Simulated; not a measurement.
Reactions of CH$_{7}$BOSi, SMILES `BOC[SiH3]`.

Computed with an electronic-structure code on PBE0-D4/def2-TZVP structures; ΔE is electronic, products minus reactants. CCSD(T)/CBS adds triple-zeta CCSD(T) − MP2 to the extrapolated MP2 energy (def2 sets, frozen cores). This one scheme is used for every species. For As, Br outer-core shells are correlated without core-valence functions, which leaves a few kJ/mol of doubt a bond. Scalar relativity is left out up to krypton. One conformer a species, not always the lowest. Close contacts that the SMILES don't draw, and that count in the energies: Cl···B 2.18 Å in `B[SiH](N)Cl`.

```
                                                             reaction  MP2/CBS(def2) (eV)  CCSD(T)/CBS(def2) (eV)
                  `BOC[SiH3]` + `FCC(F)Br` → `FCC([SiH3])Br` + `BOCF`               -0.50                   -0.45
                            `BOC[SiH3]` + `NCF` → `FCNC[SiH3]` + `BO`               -0.30                   -0.26
`BOC[SiH3]` + `CN([SiH3])B[SiH3]` → `BN(C)[SiH3]` + `[SiH3]BOC[SiH3]`                0.06                    0.05
    `BOC[SiH3]` + `F[SiH2]N[SiH3]` → `F[SiH2]N([SiH3])[SiH3]` + `BOC`               -0.80                   -0.76
                     `BOC[SiH3]` + `B[AsH2]` → `B[AsH]C[SiH3]` + `BO`               -0.99                   -0.87
`BOC[SiH3]` + `N[SiH2][SiH](N)Cl` → `B[SiH](N)Cl` + `N[SiH2]OC[SiH3]`                0.61                    0.66
```

Largest T1 diagnostic: 0.015, for `[SiH3]BOC[SiH3]`.

Wall times of runs on species here (5 to 15 atoms): PBE0-D4/def2-TZVP relaxation (18 runs), 3.9 s to 2.8 min each on 2 to 4 threads, plus one NVIDIA H100 GPU for 2 of the runs; PBE0-D4/def2-TZVP vibrational analysis (12 runs), 13 s to 6.8 min each on 2 to 4 threads, plus one NVIDIA H100 GPU for one of the runs. They ran on various AMD EPYC and Arm Neoverse processors (where recorded). Some hosts and some GPUs were shared, and the program was a development build.
